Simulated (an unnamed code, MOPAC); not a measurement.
(CH2=CHSiO1.5)8 cube, neutral singlet in the gas phase. 

Z-matrix (Å, degrees):
```
O
Si 1 1.6629
O 2 1.6605 1 110.12
O 2 1.6619 3 108.76 1 120.50
Si 4 1.6615 2 148.51 3 -59.44
O 5 1.6609 4 109.92 2 -58.03
Si 6 1.6617 5 150.01 4 54.80
O 7 1.6607 6 108.85 5 64.59
Si 3 1.6624 2 150.00 4 58.13
O 9 1.6625 3 109.94 2 61.34
Si 10 1.6624 9 147.08 3 -54.48
O 11 1.6617 10 109.81 9 54.20
Si 12 1.6600 11 150.72 10 -63.02
O 13 1.6608 12 109.88 11 -56.36
O 11 1.6627 12 109.88 13 56.55
Si 15 1.6622 11 147.52 12 -59.33
O 16 1.6615 15 110.04 11 -58.64
Si 17 1.6626 16 149.32 15 58.99
O 18 1.6618 17 109.91 16 61.19
O 18 1.6623 19 110.04 5 61.32
C 11 1.8498 12 108.72 13 176.70
C 21 1.3475 11 122.48 12 -2.02
H 22 1.1034 21 121.18 11 0.10
H 22 1.1038 23 116.65 21 179.91
H 21 1.1053 22 119.03 23 179.92
C 9 1.8499 3 108.59 2 -178.55
C 26 1.3475 9 122.47 3 -2.11
H 27 1.1034 26 121.16 9 0.15
H 27 1.1037 28 116.65 26 179.88
H 26 1.1053 27 119.00 28 179.88
C 5 1.8499 6 110.26 7 174.42
C 31 1.3477 5 122.41 6 -119.67
H 32 1.1034 31 121.13 5 0.06
H 32 1.1037 33 116.68 31 -179.86
H 31 1.1054 32 118.97 33 -179.80
C 16 1.8499 17 108.57 18 179.29
C 36 1.3475 16 122.42 17 2.12
H 37 1.1034 36 121.14 16 -0.04
H 37 1.1038 38 116.67 36 -179.91
H 36 1.1053 37 119.05 38 -179.95
C 18 1.8502 19 108.39 5 -178.44
C 41 1.3477 18 122.37 19 -0.81
H 42 1.1034 41 121.10 18 0.01
H 42 1.1037 43 116.70 41 179.82
H 41 1.1054 42 118.96 43 179.73
C 2 1.8505 3 109.95 9 178.16
C 46 1.3478 2 122.53 3 122.57
H 47 1.1034 46 121.10 2 -0.16
H 47 1.1037 48 116.69 46 -179.89
H 46 1.1056 47 118.93 48 -179.90
C 7 1.8507 8 109.68 16 -176.63
C 51 1.3475 7 122.98 8 -130.48
H 52 1.1035 51 121.27 7 0.18
H 52 1.1035 53 116.49 51 179.63
H 51 1.1055 52 118.82 53 179.65
C 13 1.8514 12 109.70 11 -176.07
C 56 1.3477 13 123.00 12 108.83
H 57 1.1035 56 122.29 13 -179.19
H 57 1.1036 58 116.45 56 -179.70
H 56 1.1059 57 118.79 58 -0.03
```
Charge 0, spin multiplicity 1.

All levels are single points at this geometry (PBE-D3(BJ)/def2-SVP); Pople sets use spherical d functions. Orbital energies aren't observables, and empty levels follow the basis.

PBE0-D3(BJ)/def2-SVP in the unnamed code gives dipole (D) = 0.83.

Problem. Estimate the dipole (D) from each of these levels: PBE-D3(BJ)/def2-SVP in the unnamed code; AM1 in MOPAC; PM3 in MOPAC; PM6 in MOPAC; PM7 in MOPAC.

Solution. 
```tsv
level	dipole (D)
PBE-D3(BJ)/def2-SVP in the unnamed code	0.66
AM1 in MOPAC	0.87
PM3 in MOPAC	0.47
PM6 in MOPAC	0.37
PM7 in MOPAC	0.70
```
